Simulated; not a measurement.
Values are calculated unless marked as measured or tabulated.
Question: Species: Rn2.75+. Configuration: [Xe] 4f14 5d10 6s(up 1, down 0.25) 6p4 (fractional occupations, a model configuration). Level of theory: scalar-relativistic Kohn-Sham, r2SCAN, spin-polarised, spherical densities, finite nucleus; open shells are filled with parallel spins first (spin-orbit coupling, left out, can overturn this in heavy ions); meta-GGA in the generalised Kohn-Sham scheme; Fermi nuclear charge, rms radius 5.6915 fm (a radial shooting solver on a logarithmic mesh with Libxc functionals). Some entries of the table are withheld. Estimate them.

orbital,occ.,eigenvalue (eV),r(max) (bohr),<r> (bohr)
1s up,1,-98699.18,0.009126,0.01504
1s down,1,-98699.05,0.009126,0.01504
2s up,1,-18030.76,0.05340,0.06324
2s down,1,-18030.74,0.05340,0.06324
2p up,3,-15295.96,0.04490,0.05800
2p down,3,-15295.90,0.04490,0.05800
3s up,1,-4457.833,0.1506,0.1630
3s down,1,-4457.782,0.1506,0.1630
3p up,3,-3681.419,0.1518,0.1659
3p down,3,-3681.357,0.1518,0.1659
3d up,5,-2934.696,0.1240,0.1506
3d down,5,-2934.632,0.1240,0.1506
4s up,1,-1093.363,0.3374,0.3565
4s down,1,-1093.226,0.3374,0.3565
4p up,3,-838.1292,0.3574,0.3813
4p down,3,-837.9870,0.3574,0.3812
4d up,5,-555.9261,0.3621,0.3986
4d down,5,-555.7631,0.3621,0.3985
4f up,7,-248.9129,0.3215,0.4072
4f down,7,-248.7374,0.3215,0.4071
5s up,1,-234.9359,0.7206,0.7707
5s down,1,-234.5916,0.7210,0.7711
5p up,3,-160.4572,(1),0.8710
5p down,3,-160.1861,(2),0.8701
5d up,5,-77.0000,0.9328,1.073
5d down,5,-76.3922,0.9316,1.062
6s up,1,-50.9442,1.628,(3)
6s down,0.25,-47.5295,1.614,(4)
6p up,3,-34.2024,1.941,2.147
6p down,1,-31.0199,1.957,2.195

Answer: 
(1) 5p up r(max) (bohr): 0.8003
(2) 5p down r(max) (bohr): 0.8009
(3) 6s up <r> (bohr): 1.789
(4) 6s down <r> (bohr): 1.780

The run behind this took 0.29 s (wall time) on one thread (processor not recorded).
